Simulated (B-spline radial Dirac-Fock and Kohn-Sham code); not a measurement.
## Cf 3d5/2: cross section and angular parameters

System: atomic californium, configuration 1s2 2s2 2p6 3s2 3p6 3d10 4s2 4p6 4d10 4f14 5s2 5p6 5d10 5f10 6s2 6p6 7s2; threshold 4247.0 eV (tabulated edge). Calculated with an atomic code on a B-spline grid, using Dirac-Hartree-Slater photoionisation with a Latter tail; cross sections with all multipoles, angular parameters from the dipole term and its interference with E2.

The run's input, task.json:

```json
{"items": [{
  "Z": 98,
  "q": 0,
  "cfg": [[1, 0, 2], [2, 0, 2], [2, 1, 6], [3, 0, 2], [3, 1, 6], [3, 2, 10], [4, 0, 2], [4, 1, 6], [4, 2, 10], [4, 3, 14], [5, 0, 2], [5, 1, 6], [5, 2, 10], [5, 3, 10], [6, 0, 2], [6, 1, 6], [7, 0, 2]],
  "A": 251,
  "rrms": 5.8435,
  "do": "xps",
  "hv": [73.8, 113.0, 157.0, 173.0, 200, 227.0, 264.0, 274.0, 300, 327.0, 337.0, 433.0, 483.0, 492.0, 927.0, 948.0, 1253.6, 1280.0, 1680.0, 2650.0, 2984.4, 3440.0, 3800.0, 4000, 5840.0, 6000, 8047.8, 8730.0, 12200.0, 15000],
  "edges": {"K": 134939.0, "L1": 26010.0, "L2": 25108.0, "L3": 19907.0, "M1": 6761.0, "M2": 6345.0, "M3": 5116.0, "M4": 4484.0, "M5": 4247.0, "N1": 1813.0, "N2": 1620.0, "N3": 1292.0, "N4": 991.0, "N5": 930.0, "N6": 538.0, "N7": 520.0, "O1": 416.0, "O2": 341.0, "O3": 245.0, "O4": 137.0, "O5": 122.0}
}]}
```

Run with: `python xray2_run.py task.json out`

```tsv
hν (eV)	σ (kb)	β	γ	δ
5840	96.6	1.076	-0.259	0.023
6000	89.4	1.101	-0.221	0.030
8047.8	37.4	1.239	0.306	0.094
8730	?	?	?	?
12200	10.1	1.228	1.150	0.167
15000	5.08	1.179	1.557	0.211
```

Q: Give the values at 8730 eV.

A: σ = 29.1 kb, β = 1.249, γ = 0.468, δ = 0.108.
